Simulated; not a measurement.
Species: La47+. Configuration: [He] 2s1 2p6 3p1 (not the ground configuration). Calculated with a radial shooting solver on a logarithmic mesh with Libxc functionals: scalar-relativistic Kohn-Sham, LDA (Slater exchange, Perdew-Wang correlation), spin-polarised, spherical densities, finite nucleus; open shells are filled with parallel spins first (spin-orbit coupling, left out, can overturn this in heavy ions); Fermi nuclear charge, rms radius 4.855 fm.

Unscreened Slater integrals over Kohn-Sham orbitals (cm^-1). They are taken over the spin-up orbitals. Empty in this configuration: 3s.

integral     value
F0(3p,3p)   819130
F2(3p,3p)   409930
F0(3p,2p)  1079900
F2(3p,2p)   284490
G0(3p,2p)   113230
G2(3p,2p)   126150
F0(3p,2s)  1046000
G1(3p,2s)    90334
F0(3p,1s)  1254500
G1(3p,1s)   141880
F0(3p,3s)   802120
G1(3p,3s)   514240
F0(2p,2p)  2177900
F2(2p,2p)  1036500
F0(2p,2s)  1999300
G1(2p,2s)  1132900
F0(2p,1s)  2956300
G1(2p,1s)   568790
F0(2p,3s)  1030800
G1(2p,3s)   109910
F0(2s,2s)  1887300
F0(2s,1s)  2659500
G0(2s,1s)   268400
F0(2s,3s)  1008000
G0(2s,3s)    87858
F0(1s,1s)  8277700
F0(1s,3s)  1188300
G0(1s,3s)    64055
F0(3s,3s)   788580

Derived for the open shells (J is the average intra-shell exchange parameter used in DFT+U). 3p: J = F2/5 = 81990 cm^-1.

The run behind this took 0.09 s of wall time on one thread (processor not recorded).
